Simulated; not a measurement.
Values are calculated unless marked as measured or tabulated.
Task: Ionisation of the americium ion Am3+, [Rn] 5f6, to Am4+, [Rn] 5f5, under several functionals. Dirac Kohn-Sham, spin-unpolarised, spherical densities, finite nucleus; open shells fill j = l - 1/2 first; a radial shooting solver on a logarithmic mesh with Libxc functionals. Known Delta-SCF values: PBEsol 37.170 eV; LDA (Slater exchange, Perdew-Zunger correlation) 37.383 eV. What does XLYP give, and what is its highest occupied eigenvalue?

Result: 36.931 eV by Delta-SCF; the 5f5/2 eigenvalue is -29.493 eV. NIST: 36.8 eV (semi-empirical).

Beside tabulated values, note that spin-unpolarised runs miss the spin-polarisation part of the exchange energy of open shells.

Cost: 8 timed runs behind this took 0.2 to 0.21 s of wall time each (median 0.21 s), on one thread (processor not recorded).
